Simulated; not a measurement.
The numbers below are computed, except where a source is named.
Question: These are the eigenvalues of the occupied orbitals of an atom or ion with whole-number occupations (eV). Level of theory: scalar-relativistic Kohn-Sham, PBE, spin-polarised, spherical densities, finite nucleus; Fermi nuclear charge, rms radius of each element as measured or else 0.836 A^(1/3) + 0.57 fm (a radial shooting solver on a logarithmic mesh with Libxc functionals).

orbital  eigenvalue
1s down   -132087.2
1s up     -132087.2
2s up     -25236.09
2s down   -25236.07
2p up     -20569.68
2p down   -20569.66
3s up     -6501.059
3s down   -6500.296
3p up     -5221.324
3p down   -5220.517
3d up     -4197.546
3d down   -4196.913
4s up     -1727.870
4s down   -1727.387
4p up     -1310.530
4p down   -1310.133
4d up     -920.9721
4d down   -920.5277
4f up     -519.6968
4f down   -518.9741
5s up     -415.0472
5s down   -412.6810
5p up     -282.9840
5p down   -279.9171
5d up     -152.1114
5d down   -148.4635
6s up      -83.5844
6s down    -80.2567
6p up      -51.5471
6p down    -49.1361
5f up      -33.2504
5f down    -29.6628

Which element is it, and in what charge state? The configuration may be excited. Open shells, if any, are filled with parallel spins first.

Answer: Z = 97, berkelium, charge +3: Bk3+ in [Rn] 5f8. The list shows which subshells hold electrons but not how many an open one holds; the 1s level, -4854.1 hartree, gives Z - s = 98.5 by -(Z - s)^2/2, which with screening and relativity narrows Z to a few neighbours, and the depths of the outer levels then fix element, charge and occupations together.

Time and hardware: the calculation behind this took 0.36 s (wall time) on one thread (processor not recorded).
